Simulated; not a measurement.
Reactions of CH5AlOS (`[OH][AlH][CH2]S`).

Gas-phase electronic energies from the program, PBE0-D4/def2-TZVP geometries. CCSD(T)/CBS is the MP2 limit (def2-TZVPP, def2-QZVPP) plus CCSD(T) − MP2 in def2-TZVPP, frozen cores. This one scheme is used for every species, atoms too. Functionals use def2-TZVPP. No spin–orbit coupling; open shells (•) take unrestricted orbitals. Spin–orbit coupling would lower the free atoms: a little for Al, C, O, S. For Ge, Se outer-core shells are correlated without core-valence functions, so the limit isn't a true one: a few kJ/mol of doubt a bond, and 10 to 20 or more in all where bonds break to atoms. Scalar relativity is left out up to krypton. Each species was taken in one conformer, which may not be the lowest. Close contacts that the SMILES don't draw, and that count in the energies: Se···B 2.35 Å in `CBC[SeH]`; Se···Al 2.72 Å in `[OH][AlH][CH2][SeH]`; S···B 2.15 Å in `CBCS`.

| reaction | CCSD(T)/CBS(def2) (kcal/mol) |
| --- | --- |
| `[OH][AlH][CH2]S` + H–F → `[F][AlH][CH2]S` + H₂O | ? |
| `[OH][AlH][CH2]S` → `[CH3][Al]([OH])[SH]` | -42.6 |
| `[OH][AlH][CH2]S` → Al• + C• + 5 H• + O• + S• | 729.5 |
| `[OH][AlH][CH2]S` → `C[O][AlH][SH]` | -16.4 |
| `[OH][AlH][CH2]S` → `[CH2]` (triplet) + `[OH][AlH][SH]` | 73.3 |
| `[OH][AlH][CH2]S` + H₂ → `[OH][AlH2]` + CH₃SH | ? |
| `[OH][AlH][CH2]S` + `CO[SiH2]P` → `[OH][AlH][SiH2]P` + `COCS` | 34.8 |
| `[OH][AlH][CH2]S` + `B[NH][GeH3]` → `[BH2][AlH][OH]` + `SC[NH][GeH3]` | 58.6 |
| `[OH][AlH][CH2]S` + H₂O → `OCS` + `[OH][AlH2]` | 23.3 |
| `[OH][AlH][CH2]S` + `CBC[SeH]` → `[OH][AlH][CH2][SeH]` + `CBCS` | ? |

Q: Fill in the missing values. (An estimate is asked.)

A: The calculation gave: `[OH][AlH][CH2]S` + H–F → `[F][AlH][CH2]S` + H₂O: -10.7 kcal/mol; `[OH][AlH][CH2]S` + H₂ → `[OH][AlH2]` + CH₃SH: -3.8 kcal/mol; `[OH][AlH][CH2]S` + `CBC[SeH]` → `[OH][AlH][CH2][SeH]` + `CBCS`: -1.6 kcal/mol.

Largest T1 diagnostic: 0.018, for Al•.

Wall-clock times of runs on species here (2 to 11 atoms): PBE0-D4/def2-TZVPP single point (21 runs), 0.05 to 6.5 s each; PBE0-D4/def2-TZVP relaxation (21 runs), 0.15 s to 2.6 min each; MP2/def2-QZVPP single point (14 runs), 7.5 to 42 s each; PBE0-D4/def2-TZVP vibrational analysis (18 runs), 0.15 s to 3.7 min each. They ran on 2 to 4 threads of various AMD EPYC, Arm Neoverse and Intel Xeon processors (where recorded). Some hosts were shared, and the program was a development build.
